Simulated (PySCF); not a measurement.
Unrelated species, one level of theory. Method used: TDDFT CAM-B3LYP/def2-SVPD, vertical, gas phase, core orbitals frozen in the response in PySCF 2.14.0, density-fitted response routines. Geometries: GFN2-xTB; one conformer of each isolated species. Triplets are in the Tamm–Dancoff approximation. 'Strongest' means the level of largest summed f among the lowest 8 singlets; it needn't be the same kind of state in each.

Question: Rank by computed lowest triplet energy, lowest first.
A. `C#C` (C2H2)
B. `CP(C)C(F)(F)F` (C3H6F3P)
C. `O=C(O)/C(F)=C/OC(F)F` (C4H3F3O3)
D. `O=C(O)[SiH2]C(C)=O` (C3H6O3Si)
E. `C=C1CC(F)C1` (C5H7F)
F. `CC[P@H](=O)CSC` (C4H11OPS)
G. `[SiH3]OC1=CC=C[SiH2]1` (C4H8OSi2)
H. `CCCl` (C2H5Cl)

Answer: G (2.39 eV), D (2.91 eV), C (3.66 eV), E (4.29 eV), F (4.90 eV), B (5.30 eV), A (5.49 eV), H (6.73 eV).

```
               SMILES  T1 (eV)  HOMO (eV)  α (au)  strongest (eV)  S1 (eV)            S1 mainly
[SiH3]OC1=CC=C[SiH2]1     2.39      -7.32    99.4            3.96     3.96            H→L (98%)
   CC(=O)[SiH2]C(=O)O     2.91      -8.52    73.5            7.25     3.55            H→L (77%)
 O=C(O)/C(F)=C/OC(F)F     3.66      -9.39    64.7            5.85     5.36          H-1→L (94%)
          C=C1CC(F)C1     4.29      -8.74    58.6            6.93     6.93            H→L (97%)
       CC[P@H](=O)CSC     4.90      -7.81    94.9            5.99     5.36            H→L (75%)
        CP(C)C(F)(F)F     5.30      -8.85    65.0            8.52     6.71            H→L (76%)
                  C#C     5.49      -9.86    21.8            8.37     6.73  H-1/H→L+1/L+2 (98%)
                 CCCl     6.73      -9.83    40.9            9.28     7.41          H→L+1 (48%)
```

H and L stand for HOMO and LUMO. A slash joins orbitals within 0.01 eV of each other, whose weights are summed (≥ marks a lower bound).

- `[SiH3]OC1=CC=C[SiH2]1`: Löwdin shares by element: HOMO carbon 62% or more, oxygen 14% (atoms not listed hold the other 24%); LUMO carbon 69% (atoms not listed hold the other 31%).
- `CC(=O)[SiH2]C(=O)O`: Löwdin shares by element: HOMO oxygen 52% or more, carbon 28% or more, silicon 12%; LUMO carbon 37% or more, oxygen 23% or more, silicon 14% (atoms not listed hold the other 27%).
- `O=C(O)/C(F)=C/OC(F)F`: Löwdin shares by element: HOMO carbon 52% or more, oxygen 18% or more, fluorine 13% or more (atoms not listed hold the other 18%); LUMO carbon 59% or more, oxygen 15% or more (atoms not listed hold the other 26%).
- `C=C1CC(F)C1`: Löwdin shares by element: HOMO carbon 83% or more (atoms not listed hold the other 17%); LUMO carbon 60% or more (atoms not listed hold the other 40%).
- `CC[P@H](=O)CSC`: Löwdin shares by element: HOMO sulfur 61%, carbon 19% or more, phosphorus 5%; LUMO (one of a set within 0.03 eV) sulfur 53%, carbon 13% or more, hydrogen 5% or more (atoms not listed hold the other 29%).
- `CP(C)C(F)(F)F`: Löwdin shares by element: HOMO phosphorus 61%, carbon 28%; LUMO carbon 31% or more, phosphorus 22%, hydrogen 8% or more (atoms not listed hold the other 40%).
- `C#C`: Löwdin shares by element: HOMO (one of a set within 0.03 eV) carbon 91%, hydrogen 9%; LUMO carbon 85%, hydrogen 15%.
- `CCCl`: Löwdin shares by element: HOMO (one of a set within 0.03 eV) chlorine 77%, carbon 13% or more; LUMO carbon 39%, chlorine 24%, hydrogen 10% or more (atoms not listed hold the other 27%).

Run times: 8 timed runs behind this (TDDFT CAM-B3LYP/def2-SVPD; inputs of 4 to 18 atoms) needed 1.1 s to 2.2 min of wall time each (median 33 s), on one thread of various Arm Neoverse and Intel Xeon processors (where recorded). Some hosts were shared, so the times are rough.
